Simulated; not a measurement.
Values are calculated unless marked as measured or tabulated.
Exchange energies: the exact (Fock) value of the Kohn-Sham orbitals and density-functional approximations, in hartree. Species: Tl3+ [Xe] 4f14 5d10; Tl+ [Hg]. Level of theory: non-relativistic Kohn-Sham, LDA (Slater exchange, Perdew-Wang correlation), spin-polarised, spherical densities, point nucleus (a radial shooting solver on a logarithmic mesh with Libxc functionals). Every spin shell is full or empty, so the densities are truly spherical. Functionals are evaluated on that one density, not self-consistently.

| functional | Tl3+ | Tl+ |
|---|---|---|
| exact | -351.398 | -351.778 |
| LDA | -338.08 | -338.55 |
| PBE | -350.16 | -350.63 |
| PBEsol | -345.09 | -345.55 |
| PW86 | -349.96 | -350.45 |
| OPTX | -358.12 | -358.56 |
| AM05 | -338.78 | -339.23 |
| SOGGA | -345.06 | -345.53 |
| G96 | -353.01 | -353.47 |
| EV93 | -349.57 | -350.01 |
| APBE | -352.21 | -352.69 |
| revTPSS | -348.22 | -348.66 |
| r2SCAN | -350.75 | -351.18 |
| MS2 | -349.02 | -349.48 |
| Tao-Mo | -348.44 | -348.89 |
| TASK | -345.07 | -345.45 |

Run times: of two timed runs behind this, the shorter took 0.3 s of wall time and the longer 0.33 s, on one thread (processor not recorded).
